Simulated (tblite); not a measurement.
C₇H₅F (charge +1 and doublet state).
Bonds: C1–C2 (double), C2–C3, C3–C4 (double), C4–F5, C4–C6, C6–C7, C7–C8 (double), C3–C8. Hydrogens: H9 on C1; H10, H11 on C6; H12 on C7; H13 on C8.

A start from a force field or distance geometry was refined with tblite 0.8.0, GFN2-xTB geometry optimisation, gas phase. Values at the start:

```json
{"coordinate": "C1=C2", "start": "1.339 Å"}
{"coordinate": "C1–H9", "start": "1.080 Å"}
{"coordinate": "C2–C3", "start": "1.462 Å"}
{"coordinate": "C3=C4", "start": "1.336 Å"}
{"coordinate": "C3–C8", "start": "1.456 Å"}
{"coordinate": "C4–F5", "start": "1.332 Å"}
{"coordinate": "C4–C6", "start": "1.493 Å"}
{"coordinate": "C6–C7", "start": "1.478 Å"}
{"coordinate": "C6–H10", "start": "1.097 Å"}
{"coordinate": "C7=C8", "start": "1.326 Å"}
{"coordinate": "C7–H12", "start": "1.080 Å"}
{"coordinate": "C8–H13", "start": "1.085 Å"}
{"coordinate": "C1–C2–C3", "start": "115.4°"}
{"coordinate": "C2–C3–C4", "start": "127.6°"}
{"coordinate": "C2–C3–C8", "start": "124.3°"}
{"coordinate": "C3–C4–F5", "start": "125.1°"}
{"coordinate": "C3–C8–C7", "start": "108.6°"}
{"coordinate": "C4–C3–C8", "start": "108.0°"}
{"coordinate": "C4–C6–C7", "start": "101.0°"}
{"coordinate": "C6–C7–C8", "start": "111.5°"}
{"coordinate": "C2–C3–C4–F5", "start": "-3°"}
{"coordinate": "C2–C3–C8–C7", "start": "-179°"}
```

Question: How do these coordinates change at the GFN2-xTB level?

Answer: 
```tsv
coordinate	GFN2-xTB (Å or °)	change
C1=C2	1.212	-0.127
C3=C4	1.409	+0.073
C2–C3	1.389	-0.073
C4–F5	1.292	-0.040
C7=C8	1.363	+0.037
C3–C8	1.429	-0.027
C1–H9	1.055	-0.025
C4–C6	1.476	-0.017
C6–C7	1.490	+0.012
C8–H13	1.075	-0.010
C7–H12	1.076	-0.004
C6–H10	1.098	+0.001
C1–C2–C3	179.9	+64.5
C2–C3–C8	127.1	+2.8
C2–C3–C4	125.8	-1.8
C3–C8–C7	109.7	+1.1
C4–C3–C8	107.1	-0.9
C4–C6–C7	101.8	+0.8
C6–C7–C8	110.8	-0.7
C3–C4–F5	125.7	+0.6
C2–C3–C4–F5	0	+3
C2–C3–C8–C7	180	-1
```

The energy falls by 2.296 eV over 61 L-BFGS steps, the largest force on an atom goes from 7.90 to 0.010 eV/Å, and the atoms move by 0.563 Å rms after alignment. The bond that changes most is C1=C2 (ends: carbon bonded to C and H; carbon bonded to 2 C), which shortens by 0.127 Å. Bonds longer at the end by more than 0.005 Å: 4 of 13; shorter: 7. Among the dihedrals that turn most is F5–C4–C6–H10, from 70° to 59°. Rotational constants go from 3275, 2100, 1369 to 3519, 1886, 1237 MHz.

Its GFN2-xTB frequencies are all real (lowest 122 cm⁻¹).

All values are computed, not measured.

Wall-clock times with 13 atoms in the input: GFN2-xTB harmonic vibrations run, 0.36 s; GFN2-xTB geometry optimisation, 0.37 s. They ran on one thread of Arm Neoverse V1. This isn't a like-for-like benchmark. The hosts were shared with other jobs.
